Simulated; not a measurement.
WO2(SMe)2 (C2H6O2S2W). Total charge 0; triplet. Geometry r2SCAN-D4/def2-SVP, that of the neutral singlet; atoms count from 1.

```xyz
13

W    -1.272   -0.686   -0.867
O    -2.582   -1.183   -1.858
O    -0.789   -1.903    0.252
S    -1.968    1.163    0.379
C    -0.819    1.088    1.813
H    -0.889    0.109    2.306
H    -1.137    1.878    2.506
H     0.217    1.284    1.505
S     0.542   -0.252   -2.274
C     1.955   -0.359   -1.101
H     2.014    0.547   -0.482
H     2.864   -0.433   -1.713
H     1.865   -1.252   -0.465
```

In the def2 sets W takes a core potential; there is no spin–orbit coupling. At PBE0-D4/def2-TZVP a singlet of charge 0 lies 3.22 eV below the triplet at the same geometry.

(1) Estimate the Mulliken populations from the PBE0/def2-TZVP orbitals of the program.

(2) Where does the spin sit?

(3) And the Mayer bond orders between heavy atoms (over 0.3)?

Answers

(1) 
```csv
atom,charge (e),spin (α − β),d electrons
W1,0.97,0.68,3.92
O2,-0.50,0.05,–
O3,-0.53,0.06,–
S4,-0.13,0.59,–
C5,-0.35,-0.03,–
H6,0.19,0.02,–
H7,0.16,0.00,–
H8,0.14,0.02,–
S9,-0.13,0.59,–
C10,-0.36,-0.03,–
H11,0.15,0.03,–
H12,0.16,0.00,–
H13,0.20,0.01,–
```
Mulliken values depend strongly on the basis.

(2) Summed by element: W 0.68, O 0.11, S 1.18, C -0.06, H 0.08, of 2 unpaired in all. Largest on single atoms: W1 0.68, S4 0.59, S9 0.59.

(3) W1–O2 2.01 (1.72 Å); W1–O3 1.98 (1.72 Å); W1–S4 0.91 (2.34 Å); W1–S9 0.91 (2.34 Å); S4–C5 1.00 (1.84 Å); S9–C10 1.00 (1.84 Å).
